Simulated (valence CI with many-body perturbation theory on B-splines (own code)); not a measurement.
## Sensitivity of CI+MBPT for Rn²³⁺

Calculated by relativistic CI+MBPT: three valence electrons over a frozen Dirac-Fock core [Kr] 4d10 4f14, a basis of 6 s, 6 p, 5 d, 3 f, 1 g functions for each j, with the one-electron correlation potential Σ1, the two-electron term Σ2, the three-electron term Σ3, Breit, model QED; selected CI, second order for the rest, scaled by the run's own slope (own B-spline code, finite nucleus).

No measured levels were compared; by estimate levels hold to about 250 cm⁻¹ or 0.2 % of their energy and the worst to 1 %, as in measured heavy ions of charge 2 to 7. The list stops below the first excitations out of the core.

The reference run has the lowest level (5s^2 5p1/2) J=1/2 and an ionisation energy of 662.445 eV. Its largest variational space holds 1798 state functions.

Levels are named by their leading jj configuration (3d3/2^4 stands for four electrons in 3d with j = 3/2), which in mixed levels can hold well under half, so a name can repeat and another be missing.

Changed runs:
A. scale of Σ2 1 → 0.8
B. Breit term on → off; selection threshold (hartree) 2e-08 → 2e-07
C. shift of the energy in Σ1 (hartree) 0 → 7.511
D. start configuration 5s2 5p1 → 5s2 5p2 (bad on purpose)

Excitation energies of the reference run in cm⁻¹, and shifts in cm⁻¹:

| Level | Reference | A | B | C |
| --- | --- | --- | --- | --- |
| (5s^2 5p3/2) J=3/2 | 352575 | -326 | +3862 | +8.3 |
| (5s 5p1/2^2) J=1/2 | 437221 | -505 | -2723 | +1651 |
| (5s 5p1/2 5p3/2) J=3/2 | 735768 | -1701 | +1065 | +1649 |
| (5s 5p1/2 5p3/2) J=5/2 | 771322 | -1131 | +1215 | +1635 |
| Ionisation energy (eV) | 662.445 | -0.049 | +0.968 | -0.0033 |

Run D: It gave no result: the electrons of core and valence do not add up to the charge. The program said: "core and valence hold 64 electrons, the ion has 63".

Cost: 3 of the runs behind this took 43 to 44 s of wall time each, on one thread of Intel Xeon 6975P-C (Granite Rapids). The hosts were shared, so the times are rough.
